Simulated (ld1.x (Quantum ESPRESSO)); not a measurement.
sulfur: ultrasoft pseudisation with PBE, scalar-relativistic reference atom.

ld1.x (Quantum ESPRESSO) 7.5 was run on this input:

```
&input
   title='S', zed=16., rel=1, dft='PBE', iswitch=3,
   config='[Ne] 3s2 3p2.5',
   nld=2, rlderiv=1.90, eminld=-4.0, emaxld=5.0, deld=0.02
 /
 &inputp
   pseudotype=3, tm=.true., lloc=-1, rcloc=1.70,
   nlcc=.false.,
   which_augfun='PSQ', rmatch_augfun_nc=.true.,
   file_pseudopw='S.UPF', file_wfcaegen='ae.wfc', file_wfcncgen='nc.wfc', file_beta='beta', file_chi='chi', file_wfcusgen='us.wfc'
 /
4
3S  1  0   2.00   0.00  1.25  1.55  0.0
3S  1  0   0.00  -1.25  1.25  1.55  0.0
3P  2  1   2.50   0.00  1.35  1.75  0.0
3P  2  1   0.00   0.70  1.35  1.75  0.0
 &test
   configts(1)='3s2 3p2.5'
 /
```

Command:

```bash
ld1.x < S.in > S.out
```

The program printed (shortened: banner, matrices, multipoles, cross overlaps and the repeated all-electron block are left out):

```
Program LD1 v.7.5
     --------------------------- All-electron run ----------------------------

     S
     scalar relativistic calculation

     atomic number is 16.00
     dft =PBE   lsd =0 sic =0 latt =0  beta=0.20 tr2=1.0E-14
     Exchange-correlation= PBE
                           (   1   4   3   4   0   0   0)
     mesh =1151 r(mesh) =  99.72449 a.u. xmin = -7.00 dx = 0.01250
     1 Ry =  13.60569312 eV, c = 137.03599908

     n l     nl                  e(Ry)          e(Ha)          e(eV)
     1 0     1S 1( 2.00)      -178.2245       -89.1122     -2424.8674
     2 0     2S 1( 2.00)       -16.9182        -8.4591      -230.1839
     2 1     2P 1( 6.00)       -12.8643        -6.4322      -175.0281
     3 0     3S 1( 2.00)        -2.4520        -1.2260       -33.3615
     3 1     3P 1( 2.50)        -1.6341        -0.8171       -22.2336

     final scf error:  9.8E-15 reached in  24 iterations

     Etot =    -796.512153 Ry,    -398.256076 Ha,  -10837.099919 eV

     Ekin =     799.622310 Ry,     399.811155 Ha,   10879.415759 eV
     Encl =   -1880.823790 Ry,    -940.411895 Ha,  -25589.911299 eV
     Eh   =     334.616375 Ry,     167.308187 Ha,    4552.687706 eV
     Exc  =     -49.927047 Ry,     -24.963524 Ha,    -679.292085 eV

     normalization and overlap integrals

     s(1S/1S) =  1.000000  <r> =   0.0969  <r2> =    0.0126  r(max) =   0.0633
     s(2S/2S) =  1.000000  <r> =   0.4787  <r2> =    0.2726  r(max) =   0.3877
     s(2P/2P) =  1.000000  <r> =   0.4420  <r2> =    0.2442  r(max) =   0.3254
     s(3S/3S) =  1.000000  <r> =   1.6069  <r2> =    2.9717  r(max) =   1.3874
     s(3P/3P) =  1.000000  <r> =   1.8268  <r2> =    3.9061  r(max) =   1.5142

     ------------------------ End of All-electron run ------------------------

     --------------------- Generating US pseudopotential ---------------------

      Generating local potential from pseudized AE potential:
      Matching radius rcloc =   1.7000

      Local pseudo, rcloc= 1.695 Estimated cut-off energy=     8.14 Ry
      Wfc-us  3S rcutus= 1.533  Estimated cut-off energy=    19.61 Ry
      Wfc-us  3S rcutus= 1.533  Estimated cut-off energy=    21.97 Ry
      Wfc-us  3P rcutus= 1.737  Estimated cut-off energy=    25.41 Ry
      Wfc-us  3P rcutus= 1.737  Estimated cut-off energy=    33.35 Ry

     Q pseudized with Bessel functions
     Expected ecutrho=     147.4751 due to l1=  1   l2=  1

     ------------------- End of pseudopotential generation -------------------

     Computing logarithmic derivative in   1.90824
     Computing logarithmic derivative in   1.90824
     Computing the partial wave expansion
     R is outside the sphere for l=    0 j= 0.00
     R is outside the sphere for l=    0 j= 0.00
     R is outside the sphere for l=    1 j= 0.00
     R is outside the sphere for l=    1 j= 0.00

     ---------------------- Testing the pseudopotential ----------------------

     S
     scalar relativistic calculation

     atomic number is 16.00   valence charge is  6.00
     dft =PBE   lsd =0 sic =0 latt =0  beta=0.20 tr2=1.0E-14
     mesh =1151 r(mesh) =  99.72449 xmin = -7.00 dx = 0.01250

     n l     nl             e AE (Ry)        e PS (Ry)    De AE-PS (Ry)
     1 0     3S   1( 2.00)       -2.45202       -2.45203        0.00001
     2 1     3P   1( 2.50)       -1.63414       -1.63415        0.00000

     eps = 3.3E-15  iter =  3

     Etot =    -796.512153 Ry,    -398.256076 Ha,  -10837.099919 eV
     Etotps =   -18.593949 Ry,      -9.296975 Ha,    -252.983565 eV

     Ekin =       6.859599 Ry,       3.429799 Ha,      93.329598 eV
     Encl =     -34.863222 Ry,     -17.431611 Ha,    -474.338299 eV
     Ehrt =      10.535545 Ry,       5.267773 Ha,     143.343392 eV
     Ecxc =      -3.199622 Ry,      -1.599811 Ha,     -43.533070 eV
     Epseu=       2.073751 Ry,       1.036875 Ha,      28.214815 eV

     ---------------------- End of pseudopotential test ----------------------
```

Generation and configuration tests took about 1.1 s on one core of a shared server CPU.

Transferability test of the new file with ld1.x, input:

```
&input
   title='S', zed=16., rel=1, dft='PBE', iswitch=2,
   config='[Ne] 3s2 3p2.5'
 /
 &test
   file_pseudo='S.UPF', nconf=8,
   configts(1)='3s2 3p2.5',
   configts(2)='3s2 3p4',
   configts(3)='3s2 3p3',
   configts(4)='3s2 3p2',
   configts(5)='3s1 3p5',
   configts(6)='3s2 3p1',
   configts(7)='3s2 3p3.5',
   configts(8)='3s2 3p4.3'
 /
```

```bash
ld1.x < S.test.in > S.test.out
```

Pseudopotential blocks of its output, shortened (energy terms left out):

```
     ---------------------- Testing the pseudopotential ----------------------

     n l     nl             e AE (Ry)        e PS (Ry)    De AE-PS (Ry)
     1 0     3S   1( 2.00)       -2.45202       -2.45203        0.00001
     2 1     3P   1( 2.50)       -1.63414       -1.63415        0.00000

     eps = 3.3E-15  iter =  3

     Etot =    -796.512153 Ry,    -398.256076 Ha,  -10837.099919 eV
     Etotps =   -18.593949 Ry,      -9.296975 Ha,    -252.983565 eV

     ---------------------- End of pseudopotential test ----------------------

          ---------------------- Testing the pseudopotential ----------------------

     n l     nl             e AE (Ry)        e PS (Ry)    De AE-PS (Ry)
     1 0     3S   1( 2.00)       -1.26832       -1.26804       -0.00028
     2 1     3P   1( 4.00)       -0.51514       -0.51507       -0.00006

     eps = 4.3E-16  iter = 14

     Etot =    -798.093271 Ry,    -399.046635 Ha,  -10858.612127 eV
     Etotps =   -20.175202 Ry,     -10.087601 Ha,    -274.497601 eV
     dEtot_ae =      -1.581118 Ry
     dEtot_ps =      -1.581252 Ry,   Delta E=       0.000134 Ry

     ---------------------- End of pseudopotential test ----------------------

          ---------------------- Testing the pseudopotential ----------------------

     n l     nl             e AE (Ry)        e PS (Ry)    De AE-PS (Ry)
     1 0     3S   1( 2.00)       -2.03078       -2.03071       -0.00007
     2 1     3P   1( 3.00)       -1.23448       -1.23453        0.00006

     eps = 1.3E-15  iter = 10

     Etot =    -797.228269 Ry,    -398.614134 Ha,  -10846.843171 eV
     Etotps =   -19.310133 Ry,      -9.655067 Ha,    -262.727750 eV
     dEtot_ae =      -0.716116 Ry
     dEtot_ps =      -0.716184 Ry,   Delta E=       0.000069 Ry

     ---------------------- End of pseudopotential test ----------------------

          ---------------------- Testing the pseudopotential ----------------------

     n l     nl             e AE (Ry)        e PS (Ry)    De AE-PS (Ry)
     1 0     3S   1( 2.00)       -2.89551       -2.89547       -0.00004
     2 1     3P   1( 2.00)       -2.05644       -2.05618       -0.00026

     eps = 8.8E-15  iter = 11

     Etot =    -795.590456 Ry,    -397.795228 Ha,  -10824.559602 eV
     Etotps =   -17.672245 Ry,      -8.836122 Ha,    -240.443136 eV
     dEtot_ae =       0.921696 Ry
     dEtot_ps =       0.921705 Ry,   Delta E=      -0.000008 Ry

     ---------------------- End of pseudopotential test ----------------------

          ---------------------- Testing the pseudopotential ----------------------

     n l     nl             e AE (Ry)        e PS (Ry)    De AE-PS (Ry)
     1 0     3S   1( 1.00)       -1.31802       -1.31687       -0.00115
     2 1     3P   1( 5.00)       -0.55568       -0.55559       -0.00009

     eps = 6.9E-15  iter = 11

     Etot =    -797.335435 Ry,    -398.667718 Ha,  -10848.301246 eV
     Etotps =   -19.417967 Ry,      -9.708984 Ha,    -264.194901 eV
     dEtot_ae =      -0.823282 Ry
     dEtot_ps =      -0.824018 Ry,   Delta E=       0.000736 Ry

     ---------------------- End of pseudopotential test ----------------------

          ---------------------- Testing the pseudopotential ----------------------

     n l     nl             e AE (Ry)        e PS (Ry)    De AE-PS (Ry)
     1 0     3S   1( 2.00)       -3.83970       -3.83862       -0.00108
     2 1     3P   1( 1.00)       -2.96012       -2.95798       -0.00214

     eps = 2.7E-15  iter = 11

     Etot =    -793.088429 Ry,    -396.544214 Ha,  -10790.517782 eV
     Etotps =   -15.171054 Ry,      -7.585527 Ha,    -206.412707 eV
     dEtot_ae =       3.423724 Ry
     dEtot_ps =       3.422895 Ry,   Delta E=       0.000829 Ry

     ---------------------- End of pseudopotential test ----------------------

          ---------------------- Testing the pseudopotential ----------------------

     n l     nl             e AE (Ry)        e PS (Ry)    De AE-PS (Ry)
     1 0     3S   1( 2.00)       -1.63479       -1.63461       -0.00018
     2 1     3P   1( 3.50)       -0.86020       -0.86021        0.00001

     eps = 4.6E-15  iter = 12

     Etot =    -797.750778 Ry,    -398.875389 Ha,  -10853.952278 eV
     Etotps =   -19.832698 Ry,      -9.916349 Ha,    -269.837603 eV
     dEtot_ae =      -1.238626 Ry
     dEtot_ps =      -1.238749 Ry,   Delta E=       0.000123 Ry

     ---------------------- End of pseudopotential test ----------------------

          ---------------------- Testing the pseudopotential ----------------------

     n l     nl             e AE (Ry)        e PS (Ry)    De AE-PS (Ry)
     1 0     3S   1( 2.00)       -1.06534       -1.06502       -0.00032
     2 1     3P   1( 4.30)       -0.32453       -0.32443       -0.00010

     eps = 1.7E-15  iter = 14

     Etot =    -798.218869 Ry,    -399.109435 Ha,  -10860.320983 eV
     Etotps =   -20.300789 Ry,     -10.150394 Ha,    -276.206300 eV
     dEtot_ae =      -1.706717 Ry
     dEtot_ps =      -1.706840 Ry,   Delta E=       0.000123 Ry

     ---------------------- End of pseudopotential test ----------------------
```
